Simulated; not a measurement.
**Reading a saddle point**

A first-order saddle point of SiH4Cl3OF, singlet, PBE0-D4/def2-TZVP, with one imaginary mode of 1144i cm⁻¹:

```xyz
10
angstrom
Si -0.3735 -0.7838 -0.2377
H -0.5448 0.0072 1.2218
Cl 0.0420 -1.5936 -2.1478
Cl 0.2158 -2.3832 0.8936
Cl -2.3698 -0.4177 -0.5094
H 0.7884 1.3408 0.1909
O 0.7754 0.4969 -0.5562
H -0.1432 0.9062 1.3613
F 0.4705 1.8775 1.2307
H 1.1392 0.5498 -1.4472
```

Program: an electronic-structure code. Basis: def2-TZVPP and def2-QZVPP. Cores are frozen in the correlated methods. Extrapolation: Hartree–Fock as exp(−7.88 √X), correlation as X^−2.97.

Question: Which contacts change along the imaginary mode, and what lies on either side? (Judge from chemistry; the calculation decides.)

Answer: The calculation gives: The step is SiHCl₃ ([Cl][SiH]([Cl])[Cl]) + H₂O + HF → SiHCl₃O ([OH][Si]([Cl])([Cl])[Cl]) + HF + H₂, with the molecules in contact on both sides. Shortening one way: Si1–O7, H2–H8, H6–F9; lengthening the same way: Si1–H2, H6–O7, H8–F9.
| pair | one side (Å) | saddle (Å) | other side (Å) |
| --- | --- | --- | --- |
| Si1–O7 | 3.00 | 1.75 | 1.64 |
| H2–H8 | 3.39 | 0.99 | 0.75 |
| H6–F9 | 2.00 | 1.21 | 0.93 |
| Si1–H2 | 1.46 | 1.67 | 3.81 |
| H6–O7 | 0.96 | 1.13 | 1.75 |
| H8–F9 | 0.93 | 1.16 | 2.64 |

Question: Which side is lower, and how far does the saddle lie above each? (Judge from chemistry; the value comes from the calculation.)

Answer: The calculation gives: The side with Si1–O7, H2–H8, H6–F9 short is lower by 18.11 kcal/mol; the saddle lies 47.73 kcal/mol above it and 29.63 kcal/mol above the other (CCSD(T) at an estimated basis limit (MP2 extrapolated from triple and quadruple zeta, plus CCSD(T) − MP2 in triple zeta); electronic energies).

No T1 diagnostic of these runs exceeds 0.011.

Labels in which every atom is bracketed show which atoms are joined, not bond orders.

For scale, one of the runs: CCSD(T)/def2-TZVPP, 286 basis functions, launched by `dft run in.yaml --threads 8 --pin off --events-out ev --progress --plain --max-ram 19148MiB`. Time: 4.3 min of wall clock on 8 CPU threads of an Arm Neoverse V1; the host was shared. Peak host memory: 8.3 GiB.
